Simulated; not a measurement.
Species: the lawrencium ion Lr+. Configuration: [Rn] 5f14 7s2. Calculated with a radial shooting solver on a logarithmic mesh with Libxc functionals: Dirac Kohn-Sham, BLYP, spin-unpolarised, spherical densities, point nucleus; speed of light set to 1370.36 atomic units (10 times the physical value, a model run).

Radial electron density D(r) = 4 pi r^2 rho(r):

r (bohr),D(r) (e/bohr)
0.0004884,2.188
0.0006727,3.987
0.0009263,7.163
0.001276,12.62
0.001757,21.64
0.002419,35.74
0.003358,56.70
0.004625,82.88
0.006369,110.3
0.008771,130.1
0.01208,134.1
0.01663,126.8
0.02291,132.3
0.03155,166.6
0.04344,195.4
0.05983,180.2
0.08305,175.0
0.1144,195.5
0.1575,154.5
0.2169,143.2
0.2987,136.5
0.4114,64.42
0.5665,58.49
0.7801,46.21
1.074,21.98
1.48,11.19
2.038,3.991
2.828,1.209
3.895,0.6783
5.364,0.2224
7.387,0.02351
10.17,0.0005870

D(r) has 5 maxima, at r = 0.0111, 0.0452, 0.113, 0.255, 0.609 bohr, and minima at 0.0185, 0.0731, 0.191, 0.479 bohr, inside which lie 1.89, 11.36, 31.43, 61.93 electrons.

Timing: the calculation behind this needed 0.28 s of wall time on one thread of Arm Neoverse N1. The host was shared, so the time is rough.
